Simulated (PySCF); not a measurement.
C₃H₆GeO. Atoms are numbered in the order given.

```xyz
11

O     -2.5331     0.3432     0.0000
C     -1.4107    -0.0911     0.0000
C     -0.4955    -0.3089    -1.2151
Ge     1.0428     0.0949     0.0000
C     -0.4955    -0.3089     1.2151
H     -0.7606     0.2836    -2.1004
H     -0.4526    -1.3776    -1.4860
H      2.2169    -0.8979     0.0000
H      1.5131     1.5580     0.0000
H     -0.4526    -1.3776     1.4860
H     -0.7606     0.2836     2.1004
```

Geometry: B3LYP-D3(BJ)/def2-SVP. The structure was generated by enumeration, and PubChem lists no compound with its InChIKey, so it may never have been made.

These are HF/def2-TZVP (PySCF) values and carry that method's errors.

Atomic charges (e):

| atom | Mulliken | Löwdin | meta-Löwdin | IAO |
|---|---|---|---|---|
| O1 | -0.42 | (withheld) | -0.49 | -0.49 |
| C2 | 0.32 | (withheld) | 0.46 | 0.48 |
| C3 | -0.40 | (withheld) | -0.45 | -0.56 |
| Ge4 | 0.34 | 0.56 | 0.64 | 0.79 |
| C5 | -0.40 | (withheld) | -0.45 | -0.56 |
| H6 | 0.15 | 0.13 | 0.12 | 0.15 |
| H7 | 0.14 | 0.14 | 0.12 | 0.15 |
| H8 | -0.01 | -0.07 | -0.10 | -0.13 |
| H9 | -0.01 | -0.07 | -0.10 | -0.13 |
| H10 | 0.14 | 0.14 | 0.12 | 0.15 |
| H11 | 0.15 | 0.13 | 0.12 | 0.15 |

Complete the blanks. (The exact figures need the calculation; the answer reports its results.)


- O1, Löwdin: 0.07
- C2, Löwdin: -0.34
- C3, Löwdin: -0.34
- C5, Löwdin: -0.34
